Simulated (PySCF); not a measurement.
Level of theory: PySCF with TPSSh-D3(BJ)/def2-TZVP // PBE-D3(BJ)/def2-SVP. Isolated molecules, 0 K electronic values unless said otherwise. One relaxed conformer stands for a flexible species; it need not be the lowest. 

Reference species: [Fe(formamidinato)2] (triplet; the order of the spin states depends on the level) (neutral, multiplicity 3).

```yaml
charge on the central atom (meta-Löwdin): 0.82 e
coordination_number: 6
spin population on the central atom (Mulliken): 2.07
```

Changed species: [Ni(formamidinato)2] (excited triplet) (M = Ni, multiplicity 3; the reference has M = Fe, multiplicity 3).

Task: Predict the effect on the charge on the central atom (meta-Löwdin), coordination number and spin population on the central atom (Mulliken).

Result: the charge on the central atom (meta-Löwdin) goes up by 0.14 e, to 0.96 e; the coordination number stays essentially unchanged; the spin population on the central atom (Mulliken) falls by 0.52, to 1.55.
